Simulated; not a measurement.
AlCl2(CN) (AlCNCl₂). Total charge 0; triplet. Geometry r2SCAN-D4/def2-SVP, that of the neutral singlet; atoms count from 1.

```xyz
5

Al    0.5700    0.0037    0.1798
Cl    1.7242    1.6948   -0.1657
Cl    1.3352   -1.6753    1.1320
C    -1.2585   -0.0078   -0.3979
N    -2.3708   -0.0154   -0.7483
```

At PBE0-D4/def2-TZVP a singlet of charge 0 lies 5.30 eV below the triplet at the same geometry.

Estimate the Mulliken populations from the PBE0/def2-TZVP orbitals of the program.


```json
{"atom": "Al1", "charge (e)": "0.51", "spin (α − β)": "0.31"}
{"atom": "Cl2", "charge (e)": "-0.21", "spin (α − β)": "0.01"}
{"atom": "Cl3", "charge (e)": "-0.21", "spin (α − β)": "0.01"}
{"atom": "C4", "charge (e)": "-0.13", "spin (α − β)": "0.75"}
{"atom": "N5", "charge (e)": "0.03", "spin (α − β)": "0.91"}
```
Mulliken values and Mayer orders depend strongly on the basis.

Where does the spin sit?

Summed by element: Al 0.31, Cl 0.03, C 0.75, N 0.91, of 2 unpaired in all. Largest on single atoms: N5 0.91, C4 0.75, Al1 0.31.

And the Mayer bond orders between bonded heavy atoms (over 0.3)?

Al1–Cl2 1.23 (2.08 Å); Al1–Cl3 1.23 (2.08 Å); Al1–C4 1.16 (1.92 Å); C4–N5 2.00 (1.17 Å).
